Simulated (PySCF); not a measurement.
Cm⁵³⁺: ionisation energy

Cm⁵³⁺ [Kr] 4d7 [4d3/2^4 4d5/2^3, M_J = 9/2] → Cm⁵⁴⁺ [Kr] 4d6 [4d3/2^4 4d5/2^2, M_J = 4], as a difference of total energies. Computed with PySCF 2.14 in an even-tempered Gaussian basis (16 s from 8.3 bohr⁻², ratio 2.8; 14 p from 11 bohr⁻², ratio 2.8; 9 d from 11 bohr⁻², ratio 2.8; 3 f from 44 bohr⁻², ratio 3), with the two-component X2C-1e Hamiltonian. Correlated levels: [Ar] 3d10 frozen; the 90 highest virtual spinors dropped. "Screened" scales the spin-orbit matrix elements by Boettger's factors to mimic the two-electron term; Breit and QED terms are absent.

```
                    method  ionisation energy (eV)
           GHF (spin-free)                  3231.6
          GMP2 (spin-free)                  3231.9
 GHF (screened spin-orbit)                  3206.9
GMP2 (screened spin-orbit)                  3206.8
```

Breit and QED terms and the two-electron picture change are absent.

The spin-free rows relax to the high-spin LS determinant and lack the spin-orbit shift.

The labels give the starting determinants; with spin-orbit coupling the two ends relaxed to ⟨J²⟩ = 24.75, ⟨L²⟩ = 16.68, ⟨S²⟩ = 2.64 and ⟨J²⟩ = 20.00, ⟨L²⟩ = 13.87, ⟨S²⟩ = 2.89.

For comparison: 3207 ± 5 eV (theoretical estimate listed by NIST; NIST Atomic Spectra Database, ionization energies).
